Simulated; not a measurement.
Results at the PBE0-D4/def2-TZVP geometry: size of the dipole moment (ωB97M-V/def2-TZVPP) 0.80 D; HOMO–LUMO gap (PBE/def2-TZVPP) 4.11 eV; size of the dipole moment (PBE/def2-TZVPP) 0.83 D.

Each molecule was computed in one conformer, which needn't be the lowest.

Task: Which molecule gave them?
A. `BC1=CCO1`
B. `[F][GaH][ZnH]`
C. `C=[CH][Zn][SiH3]`
D. `[OH][GaH][GaH2]`

Result: C. The others give `[F][GaH][ZnH]`: 2.50, 3.09, 2.28; `BC1=CCO1`: 2.22, 2.69, 2.35; `[OH][GaH][GaH2]`: 1.28, 3.27, 1.11.

Wall-clock times of runs on species here: PBE0-D4/def2-TZVP vibrational analysis (4 runs), 61 s to 2.5 min each. They ran on 2 to 4 threads of various AMD EPYC, Arm Neoverse and Intel Xeon processors. Shared hosts; development build.
